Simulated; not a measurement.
The numbers below are computed, except where a source is named.
Species: Cr3+. Configuration: [Ar] 3d3. Level of theory: scalar-relativistic Kohn-Sham, LDA (Slater exchange, Perdew-Wang correlation), spin-polarised, spherical densities, finite nucleus; open shells are filled with parallel spins first; Fermi nuclear charge, rms radius 3.6452 fm (a radial shooting solver on a logarithmic mesh with Libxc functionals).

X-ray form factor f0, the Fourier transform of the density (f0(0) = 21):

sin(theta)/lambda (1/angstrom),f0 (electrons)
0.05,20.759
0.1,20.068
0.15,19.016
0.2,17.722
0.25,16.308
0.3,14.883
0.4,12.289
0.5,10.261
0.6,8.815
0.8,7.126
1,6.161
1.25,5.166
1.5,4.223
2,2.731

Run time: the run behind this took 0.12 s of wall time on one thread (processor not recorded).
